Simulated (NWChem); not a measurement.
Species: BNH6; SMILES of its parts B.N

```xyz
8

B      0.0000     0.0000     0.9258
H      1.1609     0.2125     1.2515
H     -0.7645     0.8992     1.2515
H     -0.3965    -1.1116     1.2515
N      0.0000     0.0000    -0.7099
H      0.6142    -0.7264    -1.0797
H      0.3220     0.8951    -1.0797
H     -0.9362    -0.1687    -1.0797
```
Atoms are numbered in this order, from 1.

Results from NWChem. Pople sets run with spherical d functions. Structure relaxed at the PBE0/def2-SVP level. Vertical excitations in the gas phase; the lowest state need not have the same character in each row.

```csv
level,"lowest excitation, singlet (eV)",oscillator strength of that lowest state,lowest triplet (eV),orbital gap (eV)
"PBE/6-31G*, full TDDFT",6.16,0.000,6.04,6.13
"B3LYP/6-31G*, full TDDFT",6.87,0.000,6.74,7.94
"PBE0/6-31G*, full TDDFT",7.25,0.000,7.08,8.61
"CAM-B3LYP/6-31G*, full TDDFT",…,0.001,…,…
```

Q: Complete the blanks.

A: 
- CAM-B3LYP/6-31G*, full TDDFT, lowest excitation, singlet (eV): 7.60
- CAM-B3LYP/6-31G*, full TDDFT, lowest triplet (eV): 7.42
- CAM-B3LYP/6-31G*, full TDDFT, orbital gap (eV): 10.98
